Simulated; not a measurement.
C₁₀H₈Cl₂MnN₂⁺, that is Mn(bpy)Cl2 with one electron fewer. Total charge 1; quintet. Geometry PBE-D4/def2-SVP; atoms count from 1.

```
atom   x (Å)   y (Å)   z (Å)
 Mn1  -0.520  -0.097  -2.327
  N2  -1.452   0.043  -0.500
  C3  -2.791   0.084  -0.330
  C4  -3.372   0.114   0.943
  C5  -2.537   0.112   2.068
  C6  -1.147   0.078   1.888
  C7  -0.624   0.041   0.587
  C8   0.814  -0.005   0.267
  C9   1.842   0.052   1.221
 C10   3.176   0.008   0.795
 C11   3.454  -0.098  -0.574
 C12   2.388  -0.160  -1.477
 N13   1.102  -0.109  -1.065
 H14  -3.393   0.107  -1.251
 H15  -4.467   0.144   1.037
 H16  -2.961   0.138   3.082
 H17  -0.476   0.074   2.757
 H18   1.604   0.137   2.289
 H19   3.992   0.055   1.532
 H20   4.486  -0.140  -0.952
 H21   2.541  -0.266  -2.562
Cl22  -2.222   0.633  -3.435
Cl23   0.563  -0.943  -3.991
```

Single mean-field runs in def2-TZVP are fitted with def2-universal-jkfit.

Estimate the Mulliken populations from the PBE0/def2-TZVP orbitals of the program.


| atom | charge (e) | spin (α − β) | d electrons |
| --- | --- | --- | --- |
| Mn1 | 0.66 | 4.11 | 5.27 |
| N2 | -0.19 | -0.08 | – |
| C3 | -0.01 | 0.02 | – |
| C4 | -0.09 | -0.01 | – |
| C5 | -0.07 | 0.02 | – |
| C6 | -0.16 | -0.01 | – |
| C7 | 0.23 | 0.01 | – |
| C8 | 0.23 | 0.01 | – |
| C9 | -0.16 | -0.01 | – |
| C10 | -0.07 | 0.02 | – |
| C11 | -0.09 | -0.01 | – |
| C12 | -0.01 | 0.02 | – |
| N13 | -0.19 | -0.08 | – |
| H14 | 0.20 | 0.00 | – |
| H15 | 0.19 | 0.00 | – |
| H16 | 0.18 | 0.00 | – |
| H17 | 0.16 | 0.00 | – |
| H18 | 0.16 | 0.00 | – |
| H19 | 0.18 | 0.00 | – |
| H20 | 0.19 | 0.00 | – |
| H21 | 0.20 | 0.00 | – |
| Cl22 | -0.27 | 0.00 | – |
| Cl23 | -0.27 | 0.00 | – |
Mulliken values depend strongly on the basis.

Where does the spin sit?

Summed by element: Mn 4.11, N -0.16, C 0.06, H 0.00, Cl -0.01, of 4 unpaired in all. Largest on single atoms: Mn1 4.11, N13 -0.08, N2 -0.08.

And the Mayer bond orders between heavy atoms (over 0.3)?

Mn1–N2 0.55 (2.06 Å); Mn1–N13 0.55 (2.06 Å); Mn1–Cl22 1.09 (2.16 Å); Mn1–Cl23 1.09 (2.16 Å); N2–C3 1.40 (1.35 Å); N2–C7 1.17 (1.37 Å); C3–C4 1.44 (1.40 Å); C4–C5 1.44 (1.40 Å); C5–C6 1.43 (1.40 Å); C6–C7 1.44 (1.40 Å); C7–C8 1.04 (1.47 Å); C8–C9 1.44 (1.40 Å); C8–N13 1.17 (1.37 Å); C9–C10 1.43 (1.40 Å); C10–C11 1.44 (1.40 Å); C11–C12 1.44 (1.40 Å); C12–N13 1.40 (1.35 Å).
